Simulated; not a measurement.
Values are calculated unless marked as measured or tabulated.
Ra8+, 80 electrons, occupied as [Xe] 4f14 5d10 6s1 6p1 (not the ground configuration).

Level of theory: non-relativistic Kohn-Sham, PBE, spin-polarised, spherical densities, point nucleus; open shells are filled with parallel spins first (spin-orbit coupling, left out, can overturn this in heavy ions); relativity is left out, which matters for an element this heavy (a radial shooting solver on a logarithmic mesh with Libxc functionals).

Energy parts (hartree):
part                       energy
total                 -23083.8312
kinetic                23079.1567
electron-nucleus      -54519.7232
Hartree                 8758.9366
exchange-correlation    -402.2013

Orbitals (lengths in bohr, moments of r in powers of bohr; r(90%) holds 90 % of the orbital's charge):
| orbital | occ. | eigenvalue (hartree) | r(90%) | <r^4> | <r^2> |
|---|---|---|---|---|---|
| 1s up | 1 | -3368.385 | 0.0305 | 3.923e-07 | 0.0003947 |
| 1s down | 1 | -3368.381 | 0.0305 | 3.923e-07 | 0.0003947 |
| 2s up | 1 | -580.8898 | 0.110 | 0.00006189 | 0.006084 |
| 2s down | 1 | -580.8881 | 0.110 | 0.00006189 | 0.006084 |
| 2p up | 3 | -561.1510 | 0.0980 | 0.00003847 | 0.004473 |
| 2p down | 3 | -561.1486 | 0.0980 | 0.00003847 | 0.004473 |
| 3s up | 1 | -146.1881 | 0.262 | 0.002023 | 0.03695 |
| 3s down | 1 | -146.1860 | 0.262 | 0.002023 | 0.03695 |
| 3p up | 3 | -136.6383 | 0.254 | 0.001764 | 0.03379 |
| 3p down | 3 | -136.6359 | 0.254 | 0.001764 | 0.03379 |
| 3d up | 5 | -118.8040 | 0.229 | 0.001139 | 0.02569 |
| 3d down | 5 | -118.8018 | 0.229 | 0.001139 | 0.02569 |
| 4s up | 1 | -38.05015 | 0.553 | 0.04075 | 0.1692 |
| 4s down | 1 | -38.04625 | 0.553 | 0.04074 | 0.1692 |
| 4p up | 3 | -33.72543 | 0.560 | 0.04246 | 0.1709 |
| 4p down | 3 | -33.72131 | 0.559 | 0.04245 | 0.1709 |
| 4d up | 5 | -25.69104 | 0.572 | 0.04571 | 0.1723 |
| 4d down | 5 | -25.68677 | 0.572 | 0.04569 | 0.1722 |
| 4f up | 7 | -14.64527 | 0.591 | 0.05206 | 0.1697 |
| 4f down | 7 | -14.64089 | 0.591 | 0.05201 | 0.1697 |
| 5s up | 1 | -10.56036 | 1.15 | 0.7790 | 0.7457 |
| 5s down | 1 | -10.54799 | 1.15 | 0.7741 | 0.7441 |
| 5p up | 3 | -8.95669 | 1.22 | 0.9677 | 0.8241 |
| 5p down | 3 | -8.94246 | 1.22 | 0.9580 | 0.8209 |
| 5d up | 5 | -6.19721 | 1.41 | 1.678 | 1.061 |
| 5d down | 5 | -6.17472 | 1.40 | 1.638 | 1.050 |
| 6s up | 1 | -4.07525 | 2.33 | 13.15 | 3.114 |
| 6s down | 0 | -3.98393 | 2.33 | 12.98 | 3.093 |
| 6p up | 1 | -3.55163 | 2.52 | 17.80 | 3.614 |
| 6p down | 0 | -3.45716 | 2.51 | 17.59 | 3.592 |

The highest occupied level is 6p up at -96.645 eV. The configuration is held as typed, so some empty levels lie below it. The density falls to 0.001 e/bohr^3 at r = 3.01 bohr. Summed over all electrons, <r^2> = 29.74 bohr^2, which gives a Langevin (diamagnetic) susceptibility term of -23.6 x 10^-6 cm^3/mol.

Timing: the calculation behind this needed 0.17 s (wall time) on one thread (processor not recorded).
